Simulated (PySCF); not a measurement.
FMg (SMILES [F][Mg+]), charge +1, singlet, geometry from GFN2-xTB (such geometries of metal compounds can be far from the true shape); B3LYP/6-31G*, IEF-PCM(water) (PySCF).

This input is right and runs as meant.

Input for PySCF:
```python
from pyscf import gto, scf, dft, solvent

mol = gto.Mole()
mol.atom = '''
    Mg   -0.000000   -0.000000   -0.745979
    F     0.000000    0.000000    0.994639
'''
mol.basis = '6-31g*'
mol.charge = 1
mol.spin = 0
mol.verbose = 3
mol.build()

mf = dft.RKS(mol)
mf.xc = 'b3lyp'
mf = mf.PCM()
mf.with_solvent.method = 'IEF-PCM'
mf.with_solvent.eps = 78.3553
mf.kernel()
```

It converges to -299.83169 Eh.

Edit:
```diff
 mf = mf.PCM()
-mf.with_solvent.method = 'IEF-PCM'
+mf.with_solvent.method = 'IEFPCM-SMD'
 mf.with_solvent.eps = 78.3553
```

Question: Predict the outcome of the edited job.

Answer: The model's name is misspelt. The run stops with an error: `RuntimeError: Unknown implicit solvent model: IEFPCM-SMD`.

Edit:
```diff
 mf.xc = 'b3lyp'
-mf = mf.PCM()
-mf.with_solvent.method = 'IEF-PCM'
-mf.with_solvent.eps = 78.3553
+mf.PCM()
 mf.kernel()
```

Question: What happens when this is run?

Answer: mf.PCM() returns a new object, which wasn't kept. The run ends without an error, but with the wrong result: -299.66098 Eh against -299.83169 Eh for the correct input (107.1 kcal/mol).
